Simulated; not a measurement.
Bonds to the group Y in adamantane-like cage (HSi)3(YSi)O6. Isolated molecules, 0 K electronic values unless said otherwise. Each species was relaxed from one start; no search for lower structures was made at this level. Strings in code marks are SMILES.

The numbers are results of B3LYP-D3(BJ)/def2-SVP run with an electronic-structure code, not measurements. B3LYP has the VWN-RPA correlation part, as in Gaussian.

```csv
species,HOMO–LUMO gap (eV),LUMO (eV),dipole moment (D)
Y = isopropyl,9.29,?,1.22
Y = tert-butyl (adamantane-like cage (HSi)3(tert-butylSi)O6),?,0.89,1.16
Y = phenyl (adamantane-like cage (HSi)3(phenylSi)O6),6.23,-1.10,1.66
"Y = 2,2,2-trifluoroethyl",?,0.57,1.82
```

**Question.** What belongs in the gaps?

**Answer.** 
- Y = isopropyl, LUMO (eV): 0.85
- Y = tert-butyl (adamantane-like cage (HSi)3(tert-butylSi)O6), HOMO–LUMO gap (eV): 9.07
- Y = 2,2,2-trifluoroethyl, HOMO–LUMO gap (eV): 9.65
